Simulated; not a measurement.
`[CH3][Al]([CH3])[O]BCl` + `CCOB(O)O` → `CCOBCl` + `[CH3][Al]([CH3])[O]B(O)O`  (redistribution)

Isolated molecules relaxed with PBE0-D4/def2-TZVP; ΔE leaves out vibrations. CCSD(T)/CBS is the MP2 limit (def2-TZVPP, def2-QZVPP) plus CCSD(T) − MP2 in def2-TZVPP, frozen cores. DFT in def2-TZVPP. One conformer a species, not always the lowest. Close contacts that the SMILES don't draw, and that count in the energies: Cl···Al 2.55 Å in `[CH3][Al]([CH3])[O]BCl`.

Question: Is it downhill or uphill in electronic energy at CCSD(T)/CBS, and by how much? (An estimate is asked.)

Answer: The calculation gave: Uphill: ΔE = +3.0 kcal/mol.

Question: What do these levels give: PBE, PBE0, CCSD(T)/def2-TZVPP, MP2/def2-QZVPP, HF/CBS(def2), CCSD/CBS(def2)? (An estimate is asked.)

Answer: Computed: PBE 2.4, PBE0 2.3, CCSD(T)/def2-TZVPP 2.5, MP2/def2-QZVPP 3.2, HF/CBS(def2) -1.4, CCSD/CBS(def2) 2.2 kcal/mol.

Largest T1 diagnostic among the species: 0.012.

In def2-TZVPP, CCSD(T) changes the Hartree–Fock value by +4.0 kcal/mol (the triples alone add +0.8 kcal/mol) and MP2 changes it by +4.4 kcal/mol. The D4 term adds +1.5 kcal/mol with B3LYP and +0.8 kcal/mol with PBE0; it sums over pairs of atoms, weighted by their polarisabilities, and B3LYP, whose exchange is more repulsive, gets the larger term.

B3LYP here is the variant with VWN-RPA as its local correlation; programs differ in this.

Wall times of runs on species here (11 to 15 atoms): PBE0-D4/def2-TZVPP single point (4 runs), 1.4 to 3 s each on 2 to 4 threads, plus one NVIDIA H100 GPU for 3 of the runs; PBE0-D4/def2-TZVP vibrational analysis, 70 s on 4 threads. They ran on AMD EPYC 7R13 or Intel Xeon Platinum 8581C. The hosts and some GPUs were shared with other jobs. The program was a development build.
